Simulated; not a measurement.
Trial structure: Zn(Et)2 (intended: SMILES C[CH2][Zn][CH2]C), positions of Zn1 and C2 exchanged.

```xyz
15

Zn     1.6026    -0.8488     1.0473
C     -0.1148     0.0293     0.2726
C      1.6662    -2.3437     0.7306
H      1.6480    -0.7213     2.1299
H      2.4975    -0.3704     0.6457
H      1.6856    -2.5203    -0.3441
H      0.8124    -2.8742     1.1483
H      2.5711    -2.7857     1.1546
C     -1.7891     0.8913    -0.6072
C     -1.5057     2.3080    -1.1085
H     -2.6199     0.9333     0.0988
H     -2.1339     0.2878    -1.4489
H     -0.7217     2.3118    -1.8649
H     -1.1966     2.9623    -0.2948
H     -2.4019     2.7406    -1.5594
```
Charge 0, spin multiplicity 1.

Question: What does the optimisation end at, by PBE0/def2-TZVP, restricted as run?

Answer: After 33 energy evaluations the energy has fallen by 1924.9 kJ/mol and it rearranges. Against the start: No longer counted as bonds: Zn1–H4 (1.09 → 2.52 Å), Zn1–H5 (1.09 → 2.52 Å). Newly counted as bonds: C2–H4 (2.67 → 1.10 Å), C2–H5 (2.67 → 1.10 Å), C2–C9 (2.08 → 1.53 Å). The end point (C1): very flat minimum (lowest mode 10i cm⁻¹; its symmetry is not resolved).

Final geometry:
```xyz
15

Zn     0.9907    -1.1982     0.4768
C      0.4061     0.6347     0.1220
C      1.5750    -3.0196     0.8318
H      0.4821     1.2029     1.0582
H      1.1334     1.0978    -0.5575
H      1.9516    -3.4970    -0.0768
H      0.7522    -3.6305     1.2131
H      2.3765    -3.0383     1.5753
C     -1.0014     0.7886    -0.4552
C     -1.3897     2.2389    -0.7059
H     -1.7370     0.3365     0.2202
H     -1.0858     0.2316    -1.3956
H     -0.6986     2.7108    -1.4103
H     -1.3561     2.8168     0.2222
H     -2.3992     2.3252    -1.1181
```

The intended structure (SMILES C[CH2][Zn][CH2]C) lies 21.31 kJ/mol higher at this level. Bonds are judged by distance (1.2 times the sum of covalent radii, 1.32 for bridging hydrogen, 1.5 where pieces are held stiffly; atoms across a flat four-ring of two O, N, S or halogen bridges, and doubly bridged s-block atoms, are not joined).
